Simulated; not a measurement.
Values are calculated unless marked as measured or tabulated.
Problem. The californium ion Cf+, 97 electrons, occupied as [Rn] 5f9 7p2 (not the ground configuration). Code: a radial shooting solver on a logarithmic mesh with Libxc functionals. Model: Dirac Kohn-Sham, PBEsol, spin-unpolarised, spherical densities, finite nucleus; open shells are shared between the two j in proportion to 2j + 1; Fermi nuclear charge, rms radius 5.84 fm (estimated from 0.836 A^(1/3) + 0.57 fm). Some entries of the table are withheld. Estimate them.

orbital,occ.,eigenvalue (hartree),r(max) (bohr),<r> (bohr)
1s1/2,2,-4964.130,0.007216,0.01241
2s1/2,2,-950.6036,0.04399,0.05118
2p1/2,2,-920.0727,0.03075,0.04101
2p3/2,4,-726.6596,0.04050,0.05209
3s1/2,2,-245.1539,0.1246,0.1337
3p1/2,2,-230.9011,0.1148,0.1250
3p3/2,4,-185.6048,0.1340,0.1448
3d3/2,4,-163.0082,0.1025,0.1244
3d5/2,6,-154.1677,0.1075,0.1301
4s1/2,2,-65.09836,0.2765,0.2888
4p1/2,2,-58.48830,0.2716,0.2859
4p3/2,4,-46.30267,0.3082,0.3241
4d3/2,4,-35.80200,0.2949,0.3183
4d5/2,6,-33.61438,0.3051,0.3294
4f5/2,6,-19.77609,0.2555,0.3132
4f7/2,8,-19.17644,0.2599,0.3185
5s1/2,2,-15.27369,0.5647,0.5899
5p1/2,2,-12.57135,0.5769,0.6085
5p3/2,4,-9.46457,0.6503,0.6891
5d3/2,4,-5.49312,0.6911,(1)
5d5/2,6,-5.03017,0.7143,(2)
6s1/2,2,-2.59734,(3),1.292
6p1/2,2,(4),(5),1.431
6p3/2,4,(6),(7),1.677
5f5/2,3.85714,-0.73828,0.8580,(8)
5f7/2,5.14286,-0.67464,0.8755,(9)
7p1/2,0.666667,-0.30973,3.562,4.006
7p3/2,1.33333,-0.25744,4.120,4.566

Solution. 
(1) 5d3/2 <r> (bohr): 0.7567
(2) 5d5/2 <r> (bohr): 0.7844
(3) 6s1/2 r(max) (bohr): 1.185
(4) 6p1/2 eigenvalue (hartree): -1.78600
(5) 6p1/2 r(max) (bohr): 1.281
(6) 6p3/2 eigenvalue (hartree): -1.27927
(7) 6p3/2 r(max) (bohr): 1.486
(8) 5f5/2 <r> (bohr): 1.118
(9) 5f7/2 <r> (bohr): 1.151

Cost: the calculation behind this took 0.28 s of wall time on one thread (processor not recorded).
